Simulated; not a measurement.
Species: CH5BO (charge 0, singlet). SMILES: BOC

Atoms: B1, O2, C3, H4, H5, H6, H7, H8. Bonds: B1-O2, B1-H4, B1-H5, O2-C3, C3-H6, C3-H7, C3-H8.

Optimised bond lengths (Å) and angles (degrees) at several levels: SVWN5/def2-TZVP with the program; r2SCAN/def2-TZVP with the program; B3LYP-D3(BJ)/def2-TZVP with the program; PBE0/def2-TZVP with the program; wB97X-V/def2-TZVP with the program.

```json
[
 {"coordinate": "B1-O2", "SVWN5/def2-TZVP": "1.334", "r2SCAN/def2-TZVP": "1.343", "B3LYP-D3(BJ)/def2-TZVP": "1.341", "PBE0/def2-TZVP": "1.339", "wB97X-V/def2-TZVP": "1.345"},
 {"coordinate": "B1-H4", "SVWN5/def2-TZVP": "1.205", "r2SCAN/def2-TZVP": "1.196", "B3LYP-D3(BJ)/def2-TZVP": "1.192", "PBE0/def2-TZVP": "1.197", "wB97X-V/def2-TZVP": "1.198"},
 {"coordinate": "B1-H5", "SVWN5/def2-TZVP": "1.214", "r2SCAN/def2-TZVP": "1.203", "B3LYP-D3(BJ)/def2-TZVP": "1.199", "PBE0/def2-TZVP": "1.204", "wB97X-V/def2-TZVP": "1.205"},
 {"coordinate": "O2-C3", "SVWN5/def2-TZVP": "1.407", "r2SCAN/def2-TZVP": "1.426", "B3LYP-D3(BJ)/def2-TZVP": "1.425", "PBE0/def2-TZVP": "1.414", "wB97X-V/def2-TZVP": "1.422"},
 {"coordinate": "C3-H6", "SVWN5/def2-TZVP": "1.102", "r2SCAN/def2-TZVP": "1.091", "B3LYP-D3(BJ)/def2-TZVP": "1.090", "PBE0/def2-TZVP": "1.092", "wB97X-V/def2-TZVP": "1.092"},
 {"coordinate": "C3-H8", "SVWN5/def2-TZVP": "1.105", "r2SCAN/def2-TZVP": "1.093", "B3LYP-D3(BJ)/def2-TZVP": "1.092", "PBE0/def2-TZVP": "1.094", "wB97X-V/def2-TZVP": "1.094"},
 {"coordinate": "O2-B1-H4", "SVWN5/def2-TZVP": "116.8", "r2SCAN/def2-TZVP": "116.6", "B3LYP-D3(BJ)/def2-TZVP": "117.0", "PBE0/def2-TZVP": "116.9", "wB97X-V/def2-TZVP": "117.0"},
 {"coordinate": "O2-B1-H5", "SVWN5/def2-TZVP": "119.3", "r2SCAN/def2-TZVP": "120.3", "B3LYP-D3(BJ)/def2-TZVP": "120.3", "PBE0/def2-TZVP": "120.2", "wB97X-V/def2-TZVP": "120.1"}
]
```
